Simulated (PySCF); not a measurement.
Isomers of C3H13PSi3, one conformer each; single-point electronic energies without zero-point terms and without any empirical dispersion term.

Level: PBE0/pcSseg-1 in PySCF, non-relativistic, each on one gas-phase PBE0-D3(BJ)/def2-SVP geometry that isn't relaxed in the solvent. The solvent is an IEF-PCM continuum (cavity from Bondi-type radii × 1.2). Specific hydrogen bonds and non-electrostatic terms are outside this model.

| isomer | relative energy, gas (kcal/mol) | dipole (D) |
| --- | --- | --- |
| `C=CC[SiH2]P([SiH3])[SiH3]` | 0.0 | 0.75 |
| `[SiH2](C1CC1)P([SiH3])[SiH3]` | 2.2 | 1.55 |

Question: How do the relative energies look in benzene (ε = 2.271)?

Answer: 
| isomer | relative energy, solvent (kcal/mol) | E(solvent) − E(gas) (kcal/mol) | dipole in solvent (D) |
| --- | --- | --- | --- |
| `C=CC[SiH2]P([SiH3])[SiH3]` | 0.0 | -1.1 | 0.84 |
| `[SiH2](C1CC1)P([SiH3])[SiH3]` | 2.5 | -0.9 | 1.75 |

The order is unchanged. Conformers: `[CH2:1]=[CH:2][CH2:3][SiH2:4][P:5]([SiH3:6])[SiH3:7]` with C1–C2–C3–Si4 -105°, C2–C3–Si4–P5 -174°, C3–Si4–P5–Si6 -74°; `[SiH3:1][P:2]([SiH3:3])[SiH2:4][CH:5]1[CH2:6][CH2:7]1` with Si1–P2–Si4–C5 62°, P2–Si4–C5–C6 -158°. `C=CC[SiH2]P([SiH3])[SiH3]` gains most from the continuum, while `[SiH2](C1CC1)P([SiH3])[SiH3]` has the largest gas-phase dipole. The gains span 0.2 kcal/mol, the gas-phase energies 2.2 kcal/mol.

Time and hardware: 4 timed runs behind this (PBE0/pcSseg-1 NMR shielding; inputs of 20 atoms) took 31 to 35 s of wall time each, on one thread of Intel Xeon 6975P-C. The hosts were shared with other jobs, which can slow a run.
